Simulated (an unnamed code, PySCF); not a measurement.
Pulling on the Sn1–H2 bond in FHSn (SMILES [F][SnH]) (multiplicity 1 held, fragments rigid). Energies count from the point at 1.793 Å.
Geometry at that point (charge 0, multiplicity 1):
```xyz
3

Sn    -0.09096    -0.17371     0.21891
H     -1.03509    -1.08912    -1.00040
F      0.62035     1.08605    -1.10499
```

Restricted levels (R-, RO-) in cc, def2 and unpolarised 6-31G sets keep to the state of the molecule at rest. U- levels take the lowest unrestricted solution at each point, which mixes spins at long bonds. Active spaces are followed from a long bond inwards. Curves can end on different states.

Correlated levels freeze the cores. Filled d and f shells under p-block atoms count as core. Rows in LANL2DZ carry no dispersion term and start afresh at each structure. LANL2DZ brings its own core potentials from Na on.

Run with the unnamed code; PySCF for LANL2DZ rows. Values without a source in brackets are computed. In def2 rows elements past Kr take small-core potentials, without spin–orbit coupling.

| level | energy at R = 5.739 Å (kcal/mol) |
|---|---|
| U-HF/LANL2DZ | 44.00 |
| U-HF/def2-TZVPP | 45.40 |
| R-PBE/def2-TZVPP | 85.78 |
| U-B3LYP/def2-TZVPP | 65.47 |
| U-MP2/def2-TZVPP | 61.56 |
| R-SCS-MP2/def2-TZVPP | (withheld) |
| R-CCSD(T)/def2-TZVPP | 50.87 |
| SC-NEVPT2 on CASSCF(2,2)/def2-TZVPP | 61.24 |
| FIC-MRCISD+Q on CASSCF(2,2)/def2-TZVPP | 65.31 |

At this long bond R-CCSD(T) falls below both multireference values: coupled cluster on a closed-shell reference turns over as a bond breaks, so its 50.87 kcal/mol is a failure of the method and not the bond's true energy. The other R- rows also rest on one closed-shell determinant and do not give the bond's energy either.

Problem. Fill in the missing entries.

Solution. 
- R-SCS-MP2/def2-TZVPP, energy at R = 5.739 Å (kcal/mol): 83.35

Doubts at one or more of the structures used: a spin-contaminated determinant (U-HF/LANL2DZ, U-HF/def2-TZVPP, U-B3LYP/def2-TZVPP, U-MP2/def2-TZVPP); a restricted determinant that unrestricted orbitals would lower (R-PBE/def2-TZVPP, R-SCS-MP2/def2-TZVPP, R-CCSD(T)/def2-TZVPP); other coupled-cluster roots lie near (R-CCSD(T)/def2-TZVPP); T1 above 0.05 (R-CCSD(T)/def2-TZVPP).
